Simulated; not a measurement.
Species: P V. Configuration: [He] 2s2 2p5.5 3s1 3d0.5 (fractional occupations, a model configuration).

Method: non-relativistic Kohn-Sham, BP86, spin-polarised, spherical densities, point nucleus; open shells are filled with parallel spins first; computed with a radial shooting solver on a logarithmic mesh with Libxc functionals.

Energy parts (eV):
part                      energy
total                  -9099.878
kinetic                 9090.594
electron-nucleus      -20939.505
Hartree                 3327.066
exchange-correlation    -578.034

Orbitals (lengths in bohr, moments of r in powers of bohr; <r^-3> diverges for s and p1/2):
orbital,occ.,eigenvalue (eV),<1/r>,<r^4>,<r^2>,<r^-3>
1s up,1,-2156.700,14.57,0.0005441,0.01452,-
1s down,1,-2155.588,14.57,0.0005432,0.01451,-
2s up,1,-241.9602,2.859,0.1755,0.3118,-
2s down,1,-239.8592,2.855,0.1749,0.3118,-
2p up,3,-194.4837,2.768,0.1643,0.2774,65.96
2p down,2.5,-192.2067,2.765,0.1636,0.2775,65.82
3s up,1,-62.9715,0.8948,11.27,2.731,-
3d up,0.5,-36.7873,0.6643,24.31,3.785,0.6166

The highest occupied level is 3d up at -36.787 eV. The spin density at the nucleus is 10.65 e/bohr^3 (1s -0.40, 2s 0.28, 3s 10.77), a Fermi contact field of 558 T. The density falls to 0.001 e/bohr^3 at r = 2.96 bohr. Summed over all electrons, <r^2> = 6.802 bohr^2, which gives a Langevin (diamagnetic) susceptibility term of -5.39 x 10^-6 cm^3/mol.

Cost: the run behind this needed 0.08 s of wall time on one thread (processor not recorded).
